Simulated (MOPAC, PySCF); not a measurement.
perfluorooctasilacubane Si8F8 `F[Si]12[Si]3(F)[Si]4(F)[Si]1(F)[Si]1(F)[Si]2(F)[Si]3(F)[Si]41F`, neutral singlet in the gas phase. 

Cartesian coordinates (Å):
```xyz
16

F     -0.0062     3.1883     2.2614
Si    -0.0037     1.8521     1.3140
Si     1.5320     0.0886     1.2502
F      3.0999     0.1945     1.7377
Si     0.0742    -1.6895     1.0160
F     -0.3977    -2.8805     2.0488
Si    -1.6075     0.1570     1.1480
F     -2.6891    -0.2191     2.3293
Si    -1.5992    -0.1641    -1.1413
F     -2.6837     0.2177    -2.3185
Si     0.0708     1.6956    -1.0186
F     -0.4167     2.8792    -2.0524
Si     1.5255    -0.0848    -1.2455
F      3.0887    -0.1809    -1.7493
Si     0.0037    -1.8583    -1.3168
F      0.0090    -3.1957    -2.2627
```
Charge 0, spin multiplicity 1.

All levels are single points at this geometry (PBE-D3(BJ)/def2-SVP); Pople sets use spherical d functions. Orbital energies aren't observables, and empty levels follow the basis.

```tsv
level	HOMO (eV)	LUMO (eV)	gap (eV)	dipole (D)	vertical IE, Delta-SCF (eV)
B3LYP-D3(BJ)/def2-SVP in PySCF	-6.84	-3.48	3.36	0.02	8.46
PBE-D3(BJ)/def2-SVP in PySCF	-6.24	-4.04	2.20	0.02	–
PBE/6-31G* in PySCF	-6.06	-3.86	2.20	0.02	8.15
HF/6-31G* in PySCF	-8.57	-0.11	8.46	0.02	8.91
PM6 in MOPAC	-6.94	-3.23	3.71	0.15	–
PM7 in MOPAC	-10.78	-3.37	7.41	0.02	–
```
